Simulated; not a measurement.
Starting geometry of a relaxation: [Sn(O)H]+, start shape: linear.

```xyz
3

Sn     0.0000     0.0000    -0.0502
O      0.0000     0.0000     1.8650
H      0.0000     0.0000    -1.8149
```
Charge +1, spin multiplicity 1.

Method: frozen-core CCSD(T)/def2-TZVP with def2 ECPs, restricted.

After 6 energy evaluations the energy has fallen by 7.52 kcal/mol and the intended bonds are there, in a shape that is linear. The end point (C∞v): minimum.

Final geometry:
```xyz
3

Sn     0.0000     0.0000    -0.0385
O      0.0000     0.0000     1.7440
H      0.0000     0.0000    -1.7056
```

The log notes that the restricted HF determinant, a minimum among restricted ones, is lowered by spin polarisation, as is common in HF with low-lying triplets, stretched bonds or diradicals. Frozen orbitals beyond the core potentials: 5. The multiplicity was held at 1; other spin states were not compared, and one may lie lower. The T1 diagnostic is 0.037, a warning sign for a single-reference method. Bonds are judged by distance (1.2 times the sum of covalent radii, 1.32 for bridging hydrogen, 1.5 where pieces are held stiffly; atoms across a flat four-ring of two O, N, S or halogen bridges, and doubly bridged s-block atoms, are not joined).
